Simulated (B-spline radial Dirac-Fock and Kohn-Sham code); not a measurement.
Bh: non-radiative channels of the N7 vacancy

System: atomic bohrium, configuration 1s2 2s2 2p6 3s2 3p6 3d10 4s2 4p6 4d10 4f14 5s2 5p6 5d10 5f14 6s2 6p6 6d5 7s2 (predicted ground configuration).

Input file task.json (cfg lists n, l and occupation; rrms is the nuclear radius in fm):

```json
{"items": [{
  "Z": 107,
  "q": 0,
  "cfg": [[1, 0, 2], [2, 0, 2], [2, 1, 6], [3, 0, 2], [3, 1, 6], [3, 2, 10], [4, 0, 2], [4, 1, 6], [4, 2, 10], [4, 3, 14], [5, 0, 2], [5, 1, 6], [5, 2, 10], [5, 3, 14], [6, 0, 2], [6, 1, 6], [6, 2, 5], [7, 0, 2]],
  "A": 270,
  "rrms": 5.9733,
  "do": ["binding", "quiet", "decay"],
  "holes": ["K", "L1", "L2", "L3", "M1", "M2", "M3", "M4", "M5", "N1", "N2", "N3", "N4", "N5", "N6", "N7"]
}]}
```

Command: `python xray_run.py task.json out`

Method: one-electron (LDA, Dirac) transition rates at Dirac-Fock energies. Computed with a radial B-spline solver. Kinetic energies are configuration averages from the vacuum level; the two-hole energies are estimated from single-hole states.

```tsv
transition	kinetic energy (eV)	width (meV)	share (%)
N7-O3O3	13.93	12.9	1.0
N7-O1O6	105.3	23.3	1.8
N7-O1O7	109.5	105	7.9
N7-O3O4	162.1	60.8	4.6
N7-O3O5	186.4	106	7.9
N7-O2O7	209.8	85.6	6.4
N7-O4O5	332.3	12.5	0.9
N7-O3O6	358.0	19.7	1.5
N7-O3O7	362.6	148	11.1
N7-O4O7	509.8	132	9.9
N7-O5O7	533.7	169	12.7
N7-O7P1	642.6	17.3	1.3
N7-O7P2	678.3	15.7	1.2
N7-O6O7	705.2	159	12.0
N7-O7P3	708.3	22.1	1.7
N7-O7O7	709.7	165	12.4
```

The listed channels hold 94 % of the non-radiative rate. Summed by principal shells, of 1.33 eV in all: NOO 92.3 %, NOP 7.4 %, NOQ 0.2 %.
